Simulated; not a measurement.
Q: Coulomb parameter of the 4d shell of the ruthenium ion Ru2+ in the model configuration [Kr] 4d4.5 5s1.5, as a second difference U = [E(n + 0.5) + E(n - 0.5) - 2 E(n)] / (0.5)^2 with all orbitals relaxed. "Bare": the charge of the atom changes with n. "Screened": the 5s shell takes up the change at fixed total charge, which measures U(4d,4d) + U(5s,5s) - 2 U(4d,5s). All-electron calculation, scalar-relativistic Kohn-Sham, BLYP, spin-unpolarised, spherical densities, finite nucleus; Fermi nuclear charge, rms radius 4.4809 fm. Program: a radial shooting solver on a logarithmic mesh with Libxc functionals. Estimate both.

A: U(bare) = 13.114 eV, U(screened by 5s) = 2.041 eV, against the Slater integral F0(4d,4d) = 17.007 eV with frozen orbitals.

Run times: 5 timed runs behind this needed 0.08 to 0.09 s of wall time each (median 0.08 s), on one thread (processor not recorded).
